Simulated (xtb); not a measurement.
AuCl, charge -1, doublet, at the geometry of the source list (GFN-xTB shapes and energies of metal compounds can be far from the true ones) (the multiplicity is a formal guess); GFN2-xTB with ALPB(water) (xtb).

A correct input:

xtb was given this input:
```
$ xtb mol.xyz --gfn 2 --chrg -1 --uhf 1 --alpb water --json

# file mol.xyz
2

Au    -0.68490000    -0.60480000    -0.64320000
Cl     0.68490000     0.60480000     0.64320000
```

It converges to -8.66145 Eh.

Edit:
```diff
-$ xtb mol.xyz --gfn 2 --chrg -1 --uhf 1 --alpb water --json
+$ xtb mol.xyz --gfn 2 --chrg -1 --uhf 2 --alpb water --json
```

**Question.** What does the program do after this edit?

**Answer.** --uhf was given the multiplicity, not the number of unpaired electrons. The program accepts it and gives the same energy as the correct input, -8.66145 Eh, so here the slip does no harm.

Edit:
```diff
-Cl     0.68490000     0.60480000     0.64320000
+Cl   -0.06849000   -0.06048000   -0.06432000
```

**Question.** Predict the outcome of the edited job.

**Answer.** Atom 2 was placed far too close to atom 1. The run ends without an error, but with the wrong result: -3.91223 Eh against -8.66145 Eh for the correct input (4.75 Eh). Signs: gap 6.36 eV in place of 5.65 eV; gradient norm 24.147 Eh/bohr in place of 0.081 Eh/bohr.

Edit:
```diff
 # file mol.xyz
-2
+3
+Au   -0.68490000   -0.60480000   -0.64320000
```

**Question.** Predict the outcome of the edited job.

**Answer.** The line of atom 1 was pasted twice. The program stops before any SCF cycle: `-1- Found *very* short distance of  0.000E+00 for Au1-Au2`.

Edit:
```diff
-$ xtb mol.xyz --gfn 2 --chrg -1 --uhf 1 --alpb water --json
+$ xtb mol.xyz --gfn 2 --chrg -1 --uhf 1 --alpb water --charge=0 --json
```

**Question.** Predict the outcome of the edited job.

**Answer.** An option is misspelt. The program ignores the option; the run is otherwise unchanged.
